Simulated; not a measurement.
Species: U3+. Configuration: [Rn] 5f3.

Calculated with a radial shooting solver on a logarithmic mesh with Libxc functionals: Dirac Kohn-Sham, PBEsol, spin-unpolarised, spherical densities, finite nucleus; open shells are shared between the two j in proportion to 2j + 1; Fermi nuclear charge, rms radius 5.8571 fm.

Energy parts (Ry):
| part | energy |
|---|---|
| total | -56113.2425 |
| kinetic | 68603.6828 |
| electron-nucleus | -144568.0554 |
| Hartree | 20792.8302 |
| exchange-correlation | -941.7001 |

Orbitals (lengths in bohr, moments of r in powers of bohr; <r^-3> diverges for s and p1/2; r(90%) holds 90 % of the orbital's charge):
orbital     occ.  eigenvalue (Ry)  <r^-3>  r(90%)
1s1/2          2        -8498.749       -  0.0253
2s1/2          2        -1588.778       -  0.0895
2p1/2          2        -1533.875       -  0.0775
2p3/2          4        -1252.764   35320  0.0910
3s1/2          2        -402.2882       -   0.217
3p1/2          2        -376.9262       -   0.209
3p3/2          4        -312.1664    8758   0.235
3d3/2          4        -271.3215    1559   0.210
3d5/2          6        -258.1726    1200   0.217
4s1/2          2        -103.6909       -   0.459
4p1/2          2        -92.19252       -   0.462
4p3/2          4        -75.30328    2309   0.513
4d3/2          4        -56.80578   385.5   0.521
4d5/2          6        -53.69780   288.7   0.537
4f5/2          6        -29.38440   71.16   0.546
4f7/2          8        -28.57475   66.60   0.554
5s1/2          2        -24.31503       -   0.943
5p1/2          2        -19.83806       -   0.989
5p3/2          4        -15.83650   544.9    1.10
5d3/2          4         -9.24936   74.91    1.26
5d5/2          6         -8.65619   55.30    1.31
6s1/2          2         -5.15365       -    2.08
6p1/2          2         -3.84894       -    2.33
6p3/2          4         -3.17369   89.38    2.64
5f5/2    1.28571         -1.91530   6.000    2.24
5f7/2    1.71429         -1.85084   5.475    2.30
6d3/2          0         -1.66578   7.810    3.66
6d5/2          0         -1.60448   5.734    3.78
7s1/2          0         -1.59007       -    4.62
7p1/2          0         -1.25692       -    5.30
7p3/2          0         -1.12636   18.13    5.81

The highest occupied level is 5f7/2 at -25.182 eV. The density falls to 0.001 e/bohr^3 at r = 3.61 bohr. The electron density at the nucleus is 6.126e+06 e/bohr^3. Summed over all electrons, <r^2> = 52.02 bohr^2, which gives a Langevin (diamagnetic) susceptibility term of -41.2 x 10^-6 cm^3/mol.

Timing: the calculation behind this took 0.23 s (wall time) on one thread (processor not recorded).
